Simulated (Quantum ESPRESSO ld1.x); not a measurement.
Input file for ld1.x (Quantum ESPRESSO 7.5):

```
 &input
    zed=90.4,
    iswitch=1,
    rel=1,
    lsd=1,
    dft='PW',
    config='[Rn] 6d2 7s2',
    verbosity='high',
    prefix='ld1',
    max_out_wfc=37,
    file_charge='ld1.rho',
 /
```

Command: `OMP_NUM_THREADS=1 ld1.x < ld1.in > ld1.out`

It prints:

```
     Program LD1 v.7.5 starts

     --------------------------- All-electron run ----------------------------

     scalar relativistic calculation

     atomic number is 90.40
     dft =PW   lsd =1 sic =0 latt =0  beta=0.20 tr2=1.0E-14
     Exchange-correlation= PW
                           (   1   4   0   0   0   0   0)
     mesh =2139 r(mesh) =  99.46002 a.u. xmin = -8.00 dx = 0.00800
     1 Ry =  13.60569312 eV, c = 137.03599908

     n l     nl                  e(Ry)          e(Ha)          e(eV)
     1 0     1S 1( 1.00)   -8171.283874758   -4085.641937379-111175.9808208
     2 0     2S 1( 1.00)   -1518.185486095    -759.092743048 -20655.9658276
     2 1     2P 1( 3.00)   -1268.579751478    -634.289875739 -17259.9068006
     3 0     3S 1( 1.00)    -381.388659089    -190.694329544  -5189.0570561
     3 1     3P 1( 3.00)    -311.826145623    -155.913072811  -4242.6108451
     4 0     4S 1( 1.00)     -96.420044675     -48.210022338  -1311.8615388
     4 1     4P 1( 3.00)     -73.687163182     -36.843581591  -1002.5649294
     3 2     3D 1( 5.00)    -249.929041010    -124.964520505  -3400.4578345
     5 0     5S 1( 1.00)     -21.646753389     -10.823376694   -294.5190837
     5 1     5P 1( 3.00)     -14.671671956      -7.335835978   -199.6182662
     4 2     4D 1( 5.00)     -50.302175191     -25.151087595   -684.3959591
     6 0     6S 1( 1.00)      -3.768178540      -1.884089270    -51.2686809
     5 2     5D 1( 5.00)      -7.215006250      -3.607503125    -98.1651609
     4 3     4F 1( 7.00)     -25.297373964     -12.648686982   -344.1883070
     6 1     6P 1( 3.00)      -2.042544084      -1.021272042    -27.7902280
     6 2     6D 1( 2.00)      -0.469458025      -0.234729013     -6.3873018
     7 0     7S 1( 1.00)      -0.531554262      -0.265777131     -7.2321642
     1 0     1S 2( 1.00)   -8171.283939028   -4085.641969514-111175.9816953
     2 0     2S 2( 1.00)   -1518.183246805    -759.091623402 -20655.9353605
     2 1     2P 2( 3.00)   -1268.577832440    -634.288916220 -17259.8806908
     3 0     3S 2( 1.00)    -381.387445645    -190.693722822  -5189.0405464
     3 1     3P 2( 3.00)    -311.824876217    -155.912438109  -4242.5935739
     4 0     4S 2( 1.00)     -96.417928223     -48.208964112  -1311.8327430
     4 1     4P 2( 3.00)     -73.685038399     -36.842519199  -1002.5360202
     3 2     3D 2( 5.00)    -249.927269785    -124.963634892  -3400.4337358
     5 0     5S 2( 1.00)     -21.640238772     -10.820119386   -294.4304478
     5 1     5P 2( 3.00)     -14.665235312      -7.332617656   -199.5306912
     4 2     4D 2( 5.00)     -50.299717373     -25.149858686   -684.3625187
     6 0     6S 2( 1.00)      -3.738613652      -1.869306826    -50.8664301
     5 2     5D 2( 5.00)      -7.207770137      -3.603885069    -98.0667086
     4 3     4F 2( 7.00)     -25.294785503     -12.647392751   -344.1530892
     6 1     6P 2( 3.00)      -1.994729013      -0.997364507    -27.1396708
     6 2     6D 2( 0.00)      -0.408615626      -0.204307813     -5.5594988
     7 0     7S 2( 1.00)      -0.484379887      -0.242189943     -6.5903241

     final scf error:  6.3E-15 reached in  24 iterations

     Etot =  -53471.194701 Ry,  -26735.597350 Ha, -727512.666015 eV
     Total magnetization:    2.00 Bohr mag.

     Ekin =   62495.749264 Ry,   31247.874632 Ha,  850297.985971 eV
     Encl = -135001.597537 Ry,  -67500.798769 Ha,-1836790.307207 eV
     Eh   =   19921.639465 Ry,    9960.819732 Ha,  271047.713061 eV
     Exc  =    -886.985891 Ry,    -443.492946 Ha,  -12068.057840 eV

     normalization and overlap integrals

     s(1S/1S) =  1.000000  <r> =   0.0140  <r2> =    0.0003  r(max) =   0.0084
     s(1S/2S) = -0.051844
     s(1S/3S) = -0.022681
     s(1S/4S) = -0.011494
     s(1S/5S) = -0.005724
     s(1S/6S) = -0.002599
     s(1S/7S) = -0.000969
     s(2S/2S) =  1.000000  <r> =   0.0588  <r2> =    0.0041  r(max) =   0.0498
     s(2S/3S) = -0.014894
     s(2S/4S) = -0.007176
     s(2S/5S) = -0.003532
     s(2S/6S) = -0.001600
     s(2S/7S) = -0.000596
     s(2P/2P) =  1.000000  <r> =   0.0546  <r2> =    0.0037  r(max) =   0.0421
     s(2P/3P) = -0.011278
     s(2P/4P) = -0.005176
     s(2P/5P) = -0.002434
     s(2P/6P) = -0.001002
     s(3S/3S) =  1.000000  <r> =   0.1518  <r2> =    0.0264  r(max) =   0.1408
     s(3S/4S) = -0.005321
     s(3S/5S) = -0.002517
     s(3S/6S) = -0.001130
     s(3S/7S) = -0.000421
     s(3P/3P) =  1.000000  <r> =   0.1557  <r2> =    0.0281  r(max) =   0.1431
     s(3P/4P) = -0.004380
     s(3P/5P) = -0.001980
     s(3P/6P) = -0.000809
     s(4S/4S) =  1.000000  <r> =   0.3295  <r2> =    0.1225  r(max) =   0.3134
     s(4S/5S) = -0.001833
     s(4S/6S) = -0.000802
     s(4S/7S) = -0.000297
     s(4P/4P) =  1.000000  <r> =   0.3544  <r2> =    0.1426  r(max) =   0.3341
     s(4P/5P) = -0.001473
     s(4P/6P) = -0.000588
     s(3D/3D) =  1.000000  <r> =   0.1415  <r2> =    0.0234  r(max) =   0.1162
     s(3D/4D) = -0.003221
     s(3D/5D) = -0.001282
     s(3D/6D) = -0.000376
     s(5S/5S) =  1.000000  <r> =   0.6902  <r2> =    0.5324  r(max) =   0.6543
     s(5S/6S) = -0.000525
     s(5S/7S) = -0.000192
     s(5P/5P) =  1.000000  <r> =   0.7771  <r2> =    0.6776  r(max) =   0.7260
     s(5P/6P) = -0.000376
     s(4D/4D) =  1.000000  <r> =   0.3683  <r2> =    0.1561  r(max) =   0.3368
     s(4D/5D) = -0.001063
     s(4D/6D) = -0.000306
     s(6S/6S) =  1.000000  <r> =   1.5087  <r2> =    2.5397  r(max) =   1.3878
     s(6S/7S) = -0.000108
     s(5D/5D) =  1.000000  <r> =   0.9173  <r2> =    0.9552  r(max) =   0.8251
     s(5D/6D) = -0.000187
     s(4F/4F) =  1.000000  <r> =   0.3670  <r2> =    0.1581  r(max) =   0.2940
     s(6P/6P) =  1.000000  <r> =   1.8406  <r2> =    3.8045  r(max) =   1.6549
     s(6D/6D) =  1.000000  <r> =   2.8842  <r2> =    9.6359  r(max) =   2.3344
     s(7S/7S) =  1.000000  <r> =   3.7659  <r2> =   15.8853  r(max) =   3.3460
     s(1S/1S) =  1.000000  <r> =   0.0140  <r2> =    0.0003  r(max) =   0.0084
     s(1S/2S) = -0.051844
     s(1S/3S) = -0.022681
     s(1S/4S) = -0.011494
     s(1S/5S) = -0.005724
     s(1S/6S) = -0.002614
     s(1S/7S) = -0.000930
     s(2S/2S) =  1.000000  <r> =   0.0588  <r2> =    0.0041  r(max) =   0.0498
     s(2S/3S) = -0.014894
     s(2S/4S) = -0.007176
     s(2S/5S) = -0.003532
     s(2S/6S) = -0.001608
     s(2S/7S) = -0.000572
     s(2P/2P) =  1.000000  <r> =   0.0546  <r2> =    0.0037  r(max) =   0.0421
     s(2P/3P) = -0.011278
     s(2P/4P) = -0.005176
     s(2P/5P) = -0.002434
     s(2P/6P) = -0.001011
     s(3S/3S) =  1.000000  <r> =   0.1518  <r2> =    0.0264  r(max) =   0.1408
     s(3S/4S) = -0.005321
     s(3S/5S) = -0.002517
     s(3S/6S) = -0.001137
     s(3S/7S) = -0.000403
     s(3P/3P) =  1.000000  <r> =   0.1557  <r2> =    0.0281  r(max) =   0.1431
     s(3P/4P) = -0.004380
     s(3P/5P) = -0.001980
     s(3P/6P) = -0.000816
     s(4S/4S) =  1.000000  <r> =   0.3295  <r2> =    0.1225  r(max) =   0.3134
     s(4S/5S) = -0.001833
     s(4S/6S) = -0.000807
     s(4S/7S) = -0.000285
     s(4P/4P) =  1.000000  <r> =   0.3544  <r2> =    0.1426  r(max) =   0.3341
     s(4P/5P) = -0.001473
     s(4P/6P) = -0.000593
     s(3D/3D) =  1.000000  <r> =   0.1415  <r2> =    0.0234  r(max) =   0.1162
     s(3D/4D) = -0.003221
     s(3D/5D) = -0.001283
     s(3D/6D) = -0.000373
     s(5S/5S) =  1.000000  <r> =   0.6902  <r2> =    0.5324  r(max) =   0.6543
     s(5S/6S) = -0.000528
     s(5S/7S) = -0.000184
     s(5P/5P) =  1.000000  <r> =   0.7771  <r2> =    0.6776  r(max) =   0.7260
     s(5P/6P) = -0.000380
     s(4D/4D) =  1.000000  <r> =   0.3683  <r2> =    0.1561  r(max) =   0.3368
     s(4D/5D) = -0.001063
     s(4D/6D) = -0.000303
     s(6S/6S) =  1.000000  <r> =   1.5029  <r2> =    2.5197  r(max) =   1.3878
     s(6S/7S) = -0.000104
     s(5D/5D) =  1.000000  <r> =   0.9169  <r2> =    0.9541  r(max) =   0.8251
     s(5D/6D) = -0.000186
     s(4F/4F) =  1.000000  <r> =   0.3670  <r2> =    0.1581  r(max) =   0.2940
     s(6P/6P) =  1.000000  <r> =   1.8305  <r2> =    3.7642  r(max) =   1.6417
     s(6D/6D) =  1.000000  <r> =   2.9434  <r2> =   10.1247  r(max) =   2.3344
     s(7S/7S) =  1.000000  <r> =   3.8667  <r2> =   16.7858  r(max) =   3.3999

     ------------------------ End of All-electron run ------------------------
```

Run on one thread of a shared host, so times are rough (Intel(R) Xeon(R) Processor @ 2.60GHz): 0.87 s of CPU time, 0.89 s wall, 24 iterations on 2139 mesh points.
